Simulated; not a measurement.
`[F][InH][Cl]` + `N#CO` → `N#C[O][InH][F]` + HCl at 298.15 K and 1 bar (ligand exchange at the In–Cl bond).

Isolated molecules relaxed with PBE0-D4/def2-TZVP; ΔE leaves out vibrations. CCSD(T)/CBS is the MP2 limit (def2-TZVPP, def2-QZVPP) plus CCSD(T) − MP2 in def2-TZVPP, frozen cores. This one scheme is used for every species. Elements past krypton have def2 core potentials. For In outer-core shells are correlated without core-valence functions, which leaves a few kJ/mol of doubt a bond. One conformer a species, not always the lowest.

```json
{"species": "`[F][InH][Cl]`", "CCSD(T)/CBS energy (Eh)": "-750.05448", "H − E (kJ/mol)": "37.6", "S (J/(mol·K))": "308.4"}
{"species": "`N#CO`", "CCSD(T)/CBS energy (Eh)": "-168.48100", "H − E (kJ/mol)": "68.5", "S (J/(mol·K))": "241.1"}
{"species": "`N#C[O][InH][F]`", "CCSD(T)/CBS energy (Eh)": "-458.13560", "H − E (kJ/mol)": "72.4", "S (J/(mol·K))": "352.2"}
{"species": "HCl", "CCSD(T)/CBS energy (Eh)": "-460.38127", "H − E (kJ/mol)": "26.6", "S (J/(mol·K))": "186.8"}
```

H − E and S are ideal-gas, rigid-rotor, harmonic terms from PBE0-D4/def2-TZVP, for one conformer and one mirror image of each species. 1 Eh = 2625.50 kJ/mol, R = 8.31446 J/(mol·K).

**Question.** By hand: ΔE, ΔH, ΔS and ΔG.

**Answer.** ΔE = (-458.13560) + (-460.38127) − (-750.05448) − (-168.48100) = 0.01861 Eh = 48.9 kJ/mol. Δ(H − E) = 72.4 + 26.6 − 37.6 − 68.5 = -7.1, so ΔH = 41.8 kJ/mol. ΔS = 352.2 + 186.8 − 308.4 − 241.1 = -10.5 J/(mol·K). ΔG = 41.8 − 298.15 × (-10.5)/1000 = 44.9 kJ/mol.

**Question.** By hand: the equilibrium constant, and the temperature at which ΔG would vanish if ΔH and ΔS stayed fixed.

**Answer.** log₁₀ K = −ΔG/(RT ln 10) = -7.9. ΔH and −TΔS have one sign here, so there is no such temperature.

The number of gas molecules stays the same, so ΔS is small and ΔH decides. A doubt of 5 kJ/mol in ΔE shifts log₁₀ K by 0.9 here. Other conformers and mirror images would add mixing entropy, several J/(mol·K) or more a flexible species. Modes under 60 cm⁻¹, often nearly free rotors, make the harmonic entropy too high. These are equilibria of isolated gas molecules and say nothing of rates. Largest T1 diagnostic: 0.017 (customary marks: 0.02 for closed shells, 0.045 for open ones).

ΔS is within the doubt of such terms, so its sign, and with it that verdict, could turn.

Wall times of runs on species here (2 to 6 atoms): PBE0-D4/def2-TZVPP single point (4 runs), 0.2 to 3.5 s each on 2 threads; CCSD(T)/def2-TZVPP single point (4 runs), 0.25 s to 2.7 min each on 2 threads; CCSD(T)/def2-QZVPP single point (2 runs), 0.95 to 18 s each on 2 threads, plus one NVIDIA H100 GPU for one of the runs; MP2/def2-QZVPP single point (2 runs), 3.3 to 18 s each on 2 threads; PBE0-D4/def2-TZVP relaxation (4 runs), 0.65 to 42 s each on 2 threads; PBE0-D4/def2-TZVP vibrational analysis (4 runs), 1.5 s to 2.2 min each on 2 threads. They ran on AMD EPYC 7R13 or Arm Neoverse V1 (where recorded). Some hosts and some GPUs were shared, and the program was a development build.
